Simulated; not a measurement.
The program was given this input:
Input:
```yaml
crystal:
  periodic: [false, false, false]
  atoms:
    - {symbol: F, position_ang: [-0.60879721, 1.07665952, 0.03086995]}
    - {symbol: C, position_ang: [-0.00000000, 0.00000000, 0.00000000]}
    - {symbol: F, position_ang: [-0.62832655, -1.06492312, -0.04390022]}
    - {symbol: F, position_ang: [1.23712376, -0.01173641, 0.01303027]}
basis:
  gaussian:
    orbitals: cc-pVQZ
hamiltonian:
  xc: b3lyp
total_charge: 1
```

Problem. Predict the number of basis functions from B3LYP/cc-pVQZ.

Solution. 220

Problem. Give the total energy at the level B3LYP/cc-pVQZ.

Solution. -337.392392 Ha
